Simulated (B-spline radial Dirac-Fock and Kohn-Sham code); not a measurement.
# Two-hole binding energies of Bh⁷⁵⁺

System: Bh⁷⁵⁺ in the configuration [Ar] 3d10 4s2 4p2 (predicted ground configuration).

The run's input, task.json:

```json
{"items": [{
  "Z": 107,
  "q": 75,
  "cfg": [[1, 0, 2], [2, 0, 2], [2, 1, 6], [3, 0, 2], [3, 1, 6], [3, 2, 10], [4, 0, 2], [4, 1, 2]],
  "A": 270,
  "rrms": 5.9733,
  "do": ["binding", "quiet", "double"]
}]}
```

Run with: `python xray_run.py task.json out`

The computed values come from a radial finite-basis atomic code: Dirac-Fock ΔSCF + Breit + QED. U is the two-hole binding energy less the two single-hole energies, the effective repulsion of the holes after relaxation. Each two-hole energy is an average over J within one jj subconfiguration.

| holes | E(a) (eV) | E(b) (eV) | E(ab) (eV) | U (eV) |
| --- | --- | --- | --- | --- |
| 1s⁻¹ 3p3/2⁻¹ | 174223.0 | 11464.7 | 185964.6 | 276.9 |
| 1s⁻¹ 3d3/2⁻¹ | 174223.0 | 10806.8 | 185304.0 | 274.1 |
| 1s⁻¹ 3d5/2⁻¹ | 174223.0 | 10426.2 | 184906.1 | 256.8 |
| 2s⁻¹ 2p1/2⁻¹ | 39063.2 | 38040.7 | 77629.3 | 525.4 |
| 2s⁻¹ 2p3/2⁻¹ | 39063.2 | 29720.6 | 69229.4 | 445.6 |
| 2s⁻¹ 3d5/2⁻¹ | 39063.2 | 10426.2 | 49740.7 | 251.3 |
| 2p1/2⁻¹ 3d3/2⁻¹ | 38040.7 | 10806.8 | 49114.3 | 266.8 |
| 2p3/2⁻¹ 3s⁻¹ | 29720.6 | 14012.3 | 43987.5 | 254.6 |
| 2p3/2⁻¹ 3p1/2⁻¹ | 29720.6 | 13554.6 | ? | ? |
| 3p1/2⁻² | 13554.6 | 13554.6 | 27332.5 | 223.2 |
| 3p3/2⁻² | 11464.7 | 11464.7 | 23110.1 | 180.6 |
| 3d3/2⁻² | 10806.8 | 10806.8 | 21824.7 | 211.1 |
| 3d3/2⁻¹ 3d5/2⁻¹ | 10806.8 | 10426.2 | 21440.5 | 207.4 |
| 3d5/2⁻² | 10426.2 | 10426.2 | 21054.5 | 202.0 |

Q: Give the missing two-hole energy and U.

A: E(ab) = 43549.8 eV and U = 274.6 eV.
